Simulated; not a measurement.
Effect of the nuclear size on neutral copernicium, [Rn] 5f14 6d10 7s2. All-electron calculation, Dirac Kohn-Sham, BLYP, spin-unpolarised, spherical densities, finite nucleus; Fermi nuclear charge, rms radius 6.07 fm. Program: a radial shooting solver on a logarithmic mesh with Libxc functionals. The rms radius is varied about that value; shifts are against it.

rms radius (fm),total energy shift (eV),density at nucleus (e/bohr^3),1s1/2 shift (meV),2s1/2 shift (meV),6s1/2 shift (meV),6p1/2 shift (meV),7s1/2 shift (meV),6d5/2 shift (meV),7p1/2 (empty) shift (meV)
4.9666,-924,4.217e+07,-329000,-70200,-350,-45.8,-34.7,13.8,1.23
5.5252,-459,3.82e+07,-163000,-34800,-174,-22.8,-17.2,6.88,0.609
6.0716,0,3.5e+07,0.000,0.000,0.000,0.000,0.000,0.000,0.000
6.5148,375,3.278e+07,133000,28400,141,18.7,14.0,-5.61,-0.493
7.3041,1050,2.946e+07,373000,79200,394,52.5,39.0,-15.7,-1.37

Slopes of the eigenvalues against <r^2> in GHz/fm^2, as finite differences over the two radii next to the reference (eigenvalue slopes, not the field-shift constants of lines): 1s1/2 6020000, 2s1/2 1280000, 6s1/2 6390, 6p1/2 842, 7s1/2 634, 6d5/2 -253, 7p1/2 (empty) -22.4.

Cost: 5 timed runs behind this took 0.21 s of wall time each, on one thread (processor not recorded).
